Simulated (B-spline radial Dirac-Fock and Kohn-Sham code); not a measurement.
## Widths and yields of inner-shell holes in Bh⁵⁺

System: bohrium as Bh⁵⁺, [Rn] 5f14 6d2 (predicted ground configuration).

Calculated with a radial atomic solver, using independent-particle rates on relativistic LDA orbitals of the hole state (multipoles up to L = 3, Coulomb Auger matrix elements, transition energies from Dirac-Fock).

Partial widths are in eV. Coster-Kronig decay leaves a hole in the same principal shell; its rates are the weakest part of the model, often 1.5 to 2.5 times too large and more for N holes. Holes without an open Auger channel, or with an unreliable SCF state, are not listed.

```
hole  radiative  Auger  Coster-Kronig  total  fluorescence yield  lifetime (fs)
   K        165   2.90              0    168               0.983        0.00393
  L1       5.53   2.48           12.5   20.5               0.270         0.0322
  L2       9.00   3.19           2.47   14.7               0.614         0.0449
  L3       7.22   5.51              0   12.7               0.567         0.0517
  M1      0.316   2.04           19.2   21.6              0.0146         0.0305
  M2      0.308   2.11           15.0   17.4              0.0177         0.0378
  M3      0.347   3.43           10.2   14.0              0.0247         0.0469
  M4      0.496   4.76          0.622   5.87              0.0845          0.112
  M5      0.447   5.17              0   5.61              0.0797          0.117
  N1     0.0256  0.779           13.7   14.5             0.00176         0.0454
  N2     0.0287  0.831           13.5   14.4             0.00200         0.0457
  N3     0.0178   1.01           8.52   9.54             0.00187         0.0690
  N4     0.0134   1.18           4.85   6.05             0.00222          0.109
  N5     0.0107   1.34           5.42   6.77             0.00158         0.0973
  N6   0.000477   1.21              0   1.21            0.000395          0.545
  N7   0.000411   1.33              0   1.33            0.000310          0.497
```
